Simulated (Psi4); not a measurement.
MoO₄ (SMILES [O]=[Mo-2](=[O])(=[O])=[O]), charge -2, singlet, geometry from GFN2-xTB (such geometries of metal compounds can be far from the true shape) (core potentials on Mo) (a gas-phase anion, which may not be bound at this level).

Input for Psi4:
```
memory 2 GB

molecule {
-2 1
  Mo    0.00000000   -0.00000000   -0.00000000
  O     1.40177899   -0.31248028   -0.94295250
  O     0.45903861    0.28826106    1.63033027
  O    -0.81062763    1.38227114   -0.61967493
  O    -1.05018997   -1.35805193   -0.06770284
}

set basis def2-sv(p)

energy('b3lyp')
print_variables()
```

Problem. Estimate the number of basis functions that Psi4 with B3LYP/def2-SV(P) returns for this input.

Solution. 80

Problem. What total energy does B3LYP/def2-SV(P) give?

Solution. -368.9276 Eh

A gas-phase anion may not be bound at this level; its values then depend on the basis.
